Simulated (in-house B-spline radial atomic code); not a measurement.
Radial electron density of neutral californium, [Rn] 5f10 6d1 7s1. Computed with a radial B-spline atomic code at the basis-set limit: Dirac-Hartree-Fock, average of configuration, Fermi nucleus of rms radius 5.84348 fm, inside a hard spherical wall at 3.38 bohr.

Columns: r (bohr), 4πr²n(r) (electrons per bohr), bar.

```
0.000251    5.012 #
0.000309    6.786 ##
0.000379    9.062 ##
0.000467    12.09 ###
0.000574    15.96 ####
0.000705     20.9 #####
0.000867     27.2 ######
 0.00107    35.25 ########
 0.00131    44.77 ##########
 0.00161    56.46 #############
 0.00198    70.25 ################
 0.00244    86.09 ####################
   0.003    103.1 ########################
 0.00369    120.4 ############################
 0.00453    136.3 ###############################
 0.00557    149.2 ##################################
 0.00685    156.7 ####################################
 0.00843    157.5 ####################################
  0.0104    151.9 ###################################
  0.0127    143.5 #################################
  0.0157    137.3 ################################
  0.0193    140.3 ################################
  0.0237    155.2 ####################################
  0.0291    176.5 #########################################
  0.0358    191.6 ############################################
   0.044    188.2 ###########################################
  0.0541    169.4 #######################################
  0.0666    156.5 ####################################
  0.0819    167.6 ######################################
   0.101    188.1 ###########################################
   0.124      181 ##########################################
   0.152    144.4 #################################
   0.187    121.5 ############################
    0.23    134.1 ###############################
   0.283    138.7 ################################
   0.348    103.9 ########################
   0.428    63.17 ###############
   0.526    49.03 ###########
   0.647    46.71 ###########
   0.795    37.86 #########
   0.978    26.42 ######
     1.2    18.51 ####
    1.48    12.82 ###
    1.82    8.308 ##
    2.24    4.818 #
    2.75    1.794 
    3.35 0.004659
```

On this grid the curve has 4 maxima, near 0.00843, 0.0358, 0.101, 0.283 bohr.

The 5f5/2 radial function P(r) = rR(r), positive near the nucleus, with its small component Q(r) (sign convention: Q ≈ (P' + κP/r)/2c):

```tsv
r (bohr)	P	Q
0.0157	0.001082	0.0014
0.0237	0.004282	0.003782
0.0358	0.01588	0.009274
0.0541	0.05279	0.01973
0.0819	0.1491	0.03415
0.124	0.329	0.04333
0.187	0.5001	0.03314
0.283	0.3862	0.003892
0.428	-0.1913	-0.01994
0.647	-0.844	-0.02045
0.978	-0.9811	-0.00957
1.48	-0.6713	-0.002687
2.24	-0.316	-0.0003001
3.35	-0.007639	0.0009042
```

The calculation behind this took 1.5 s of wall time on one thread (processor not recorded).
